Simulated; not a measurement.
Basis sets compared for Co(PH2)(CO)4 (C4H2CoO4P). Charge 0, multiplicity 1. Geometry r2SCAN-D4/def2-SVP. The program on 2 threads of AMD EPYC 7R13 on a shared host and a share (18 GiB) of an NVIDIA H100 80GB HBM3; times are rough, and most runs start from earlier orbitals.

Cartesian coordinates in Å:
```
Co 0.153 -0.350 -0.130
P -0.483 1.311 1.464
H 0.043 2.468 0.804
H -1.806 1.586 0.988
C 0.589 -1.526 -1.380
O 0.870 -2.286 -2.191
C 1.806 -0.092 0.506
O 2.862 0.087 0.916
C -0.563 0.816 -1.258
O -1.022 1.555 -2.011
C -0.888 -1.440 0.835
O -1.562 -2.129 1.458
```

Binding counts from free atoms (Co quartet, P quartet, H doublet, C triplet, O triplet) in the same basis, without a counterpoise term.

| level | functions | energy (Eh) | HOMO (eV) | LUMO (eV) | binding per atom (eV) | wall time |
| --- | --- | --- | --- | --- | --- | --- |
| PBE-D4/def2-SVP | 171 | -2177.2908 | -5.99 | -2.75 | 5.40 | 3.3 s |
| PBE-D4/def2-TZVP | 342 | -2178.1352 | -6.19 | -2.99 | 5.27 | 7 s |
| r2SCAN-D4/def2-TZVP (with forces) | 342 | -2178.7136 | -6.39 | -2.90 | 5.00 | 9 s |
| PBE0-D4/def2-SVP | 171 | -2177.2247 | -7.06 | -1.54 | 4.92 | 6 s |
| PBE0-D4/def2-TZVP | 342 | -2178.0643 | -7.19 | -1.75 | 4.85 | 7 s |

Q: Estimate the rows for PBE-D4/def2-TZVPD, r2SCAN-D4/def2-TZVPD, PBE0-D4/def2-TZVPD.

A: 
| level | functions | energy (Eh) | HOMO (eV) | LUMO (eV) | binding per atom (eV) | wall time |
| --- | --- | --- | --- | --- | --- | --- |
| PBE-D4/def2-TZVPD | 417 | -2178.1374 | -6.22 | -3.03 | 5.27 | 4.6 s |
| r2SCAN-D4/def2-TZVPD | 417 | -2178.7151 | -6.40 | -2.92 | 5.00 | 4.7 s |
| PBE0-D4/def2-TZVPD | 417 | -2178.0660 | -7.22 | -1.81 | 4.85 | 7.5 s |
